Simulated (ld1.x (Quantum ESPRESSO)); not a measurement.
**u(r) = r·R(r): atom against pseudo-atom (Am)**

Columns: radius, all-electron u(r) and pseudo u(r) of the 6d shell (level -7.00 eV) of americium in the configuration [Xe] 4f14 5d10 5f7 6s2 6p6 6d0 7s1 7p0; LDA (PZ), scalar-relativistic, RRKJ scheme, ld1.x (Quantum ESPRESSO) 7.5.

```json
{"r (bohr)": "0.125", "all-electron": "0.0598", "pseudo": "-0.0004"}
{"r (bohr)": "0.250", "all-electron": "-0.1669", "pseudo": "-0.0030"}
{"r (bohr)": "0.375", "all-electron": "-0.0324", "pseudo": "-0.0101"}
{"r (bohr)": "0.500", "all-electron": "0.1696", "pseudo": "-0.0239"}
{"r (bohr)": "0.625", "all-electron": "0.2584", "pseudo": "-0.0463"}
{"r (bohr)": "0.750", "all-electron": "0.2304", "pseudo": "-0.0789"}
{"r (bohr)": "0.875", "all-electron": "0.1322", "pseudo": "-0.1221"}
{"r (bohr)": "1.000", "all-electron": "0.0057", "pseudo": "-0.1755"}
{"r (bohr)": "1.125", "all-electron": "-0.1226", "pseudo": "-0.2370"}
{"r (bohr)": "1.250", "all-electron": "-0.2393", "pseudo": "-0.3035"}
{"r (bohr)": "1.375", "all-electron": "-0.3388", "pseudo": "-0.3710"}
{"r (bohr)": "1.500", "all-electron": "-0.4199", "pseudo": "-0.4351"}
{"r (bohr)": "1.625", "all-electron": "-0.4837", "pseudo": "-0.4919"}
{"r (bohr)": "1.750", "all-electron": "-0.5322", "pseudo": "-0.5385"}
{"r (bohr)": "1.875", "all-electron": "-0.5675", "pseudo": "-0.5733"}
{"r (bohr)": "2.000", "all-electron": "-0.5917", "pseudo": "-0.5967"}
{"r (bohr)": "2.125", "all-electron": "-0.6067", "pseudo": "-0.6101"}
{"r (bohr)": "2.250", "all-electron": "-0.6142", "pseudo": "-0.6158"}
{"r (bohr)": "2.375", "all-electron": "-0.6156", "pseudo": "-0.6159"}
{"r (bohr)": "2.500", "all-electron": "-0.6120", "pseudo": "-0.6120"}
{"r (bohr)": "2.625", "all-electron": "-0.6044", "pseudo": "-0.6044"}
{"r (bohr)": "2.750", "all-electron": "-0.5937", "pseudo": "-0.5937"}
{"r (bohr)": "2.875", "all-electron": "-0.5805", "pseudo": "-0.5805"}
{"r (bohr)": "3.000", "all-electron": "-0.5654", "pseudo": "-0.5654"}
{"r (bohr)": "3.125", "all-electron": "-0.5488", "pseudo": "-0.5488"}
{"r (bohr)": "3.250", "all-electron": "-0.5312", "pseudo": "-0.5312"}
```

(1) How many radial nodes do the two functions have?

(2) At about which radius was the pseudo-wave matched?

(3) Is the pseudo-wave norm-conserving?

## Answers

(1) The all-electron 6d function has n − l − 1 = 3; the pseudo-wave has 0, since the states of the same l below it are removed with the core.

(2) 2.50 bohr, where the columns begin to agree (steps of 0.12 bohr).

(3) Yes: the RRKJ scheme keeps the norm inside the radius equal to the all-electron one, which fixes the energy derivative of the logarithmic derivative at the level.

Timing: the calculation behind this took 3.3 s on one thread (processor not recorded).
